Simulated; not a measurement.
Sc VII, 15 electrons, occupied as [Ne] 3s2 3p2.5 4p0.5 (fractional occupations, a model configuration). Calculated with a radial shooting solver on a logarithmic mesh with Libxc functionals: scalar-relativistic Kohn-Sham, LDA (Slater exchange, Perdew-Wang correlation), spin-polarised, spherical densities, point nucleus; open shells are filled with parallel spins first.

Normalised radial functions P(r) = r R(r), r in bohr:

| r | 3s down | 3p up | 4p down |
|---|---|---|---|
| 0.002709 | 0.0595 | 0.0010 | 0.0005 |
| 0.003977 | 0.0847 | 0.0020 | 0.0010 |
| 0.005793 | 0.1181 | 0.0040 | 0.0021 |
| 0.008505 | 0.1626 | 0.0083 | 0.0043 |
| 0.01249 | 0.2174 | 0.0169 | 0.0088 |
| 0.01819 | 0.2764 | 0.0335 | 0.0175 |
| 0.0267 | 0.3288 | 0.0656 | 0.0343 |
| 0.0392 | 0.3453 | 0.1236 | 0.0646 |
| 0.05755 | 0.2822 | 0.2196 | 0.1146 |
| 0.08382 | 0.0989 | 0.3546 | 0.1845 |
| 0.1231 | -0.2135 | 0.5088 | 0.2630 |
| 0.1807 | -0.5331 | 0.5924 | 0.3005 |
| 0.2631 | -0.5943 | 0.4619 | 0.2187 |
| 0.3863 | -0.1575 | 0.0016 | -0.0406 |
| 0.5672 | 0.6342 | -0.6621 | -0.3723 |
| 0.8327 | 1.1303 | -1.0830 | -0.4385 |
| 1.213 | 0.8922 | -0.8983 | 0.0191 |
| 1.78 | 0.3308 | -0.3751 | 0.6589 |
| 2.614 | 0.0474 | -0.0652 | 0.7033 |
| 3.807 | 0.0020 | -0.0035 | 0.2666 |
| 5.589 | 0.0000 | 0.0000 | 0.0282 |

3s down: eigenvalue -148.06 eV, 2 radial nodes at r = 0.0960, 0.420 bohr, <r> = 0.983 bohr, 90 % of the charge inside 1.45 bohr. 3p up: eigenvalue -130.42 eV, 1 radial node at r = 0.387 bohr, <r> = 1.01 bohr, 90 % of the charge inside 1.51 bohr. 4p down (empty): eigenvalue -53.962 eV, 2 radial nodes at r = 0.368, 1.20 bohr, <r> = 2.28 bohr, 90 % of the charge inside 3.26 bohr.

The run behind this took 0.14 s of wall time on one thread (processor not recorded).
